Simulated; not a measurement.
Values are calculated unless marked as measured or tabulated.
All-electron atom: Bh XL in [Xe] 4f14 (not the ground configuration).

Level of theory: Dirac Kohn-Sham, relativistic LDA (MacDonald-Vosko exchange, VWN5 correlation), spin-unpolarised, spherical densities, finite nucleus; Fermi nuclear charge, rms radius 5.97 fm (estimated from 0.836 A^(1/3) + 0.57 fm) (a radial shooting solver on a logarithmic mesh with Libxc functionals).

Energy parts (eV):
| part | energy |
|---|---|
| total | -1113061.83 |
| kinetic | 1512027.25 |
| electron-nucleus | -2919467.25 |
| Hartree | 306351.53 |
| exchange-correlation | -11973.36 |

Orbitals (lengths in bohr, moments of r in powers of bohr; r(max) is where P^2 peaks; r(90%) holds 90 % of the orbital's charge):
orbital	occ.	eigenvalue (eV)	r(90%)	<1/r>	r(max)	small-component weight
1s1/2	2	-169112.2	0.0203	165.0	0.005993	1.82e-01
2s1/2	2	-34703.07	0.0710	43.46	0.03803	4.43e-02
2p1/2	2	-33762.69	0.0604	43.69	0.02559	4.47e-02
2p3/2	4	-25529.20	0.0769	27.12	0.03666	3.50e-02
3s1/2	2	-10146.59	0.173	15.47	0.1085	1.56e-02
3p1/2	2	-9700.826	0.165	15.44	0.09919	1.56e-02
3p3/2	4	-7720.465	0.195	11.01	0.1207	1.27e-02
3d3/2	4	-7030.208	0.172	10.92	0.09144	1.26e-02
3d5/2	6	-6668.970	0.180	10.19	0.09685	1.20e-02
4s1/2	2	-3723.454	0.355	6.679	0.2392	6.09e-03
4p1/2	2	-3509.824	0.353	6.592	0.2335	6.01e-03
4p3/2	4	-2943.050	0.407	5.075	0.2726	4.91e-03
4d3/2	4	-2610.551	0.403	4.923	0.2579	4.70e-03
4d5/2	6	-2512.480	0.418	4.665	0.2682	4.47e-03
4f5/2	6	-2075.777	0.397	4.464	0.2190	4.14e-03
4f7/2	8	-2046.635	0.404	4.368	0.2233	4.04e-03
5s1/2	2	-1781.063	0.655	3.286	0.4666	2.55e-03
5p1/2	2	-1683.628	0.666	3.206	0.4699	2.48e-03
5p3/2	4	-1493.636	0.744	2.659	0.5330	2.13e-03

The highest occupied level is 5p3/2 at -1493.6 eV. Summed over all electrons, <r^2> = 5.242 bohr^2, which gives a Langevin (diamagnetic) susceptibility term of -4.15 x 10^-6 cm^3/mol.

Cost: the calculation behind this took 0.14 s (wall time) on one thread (processor not recorded).
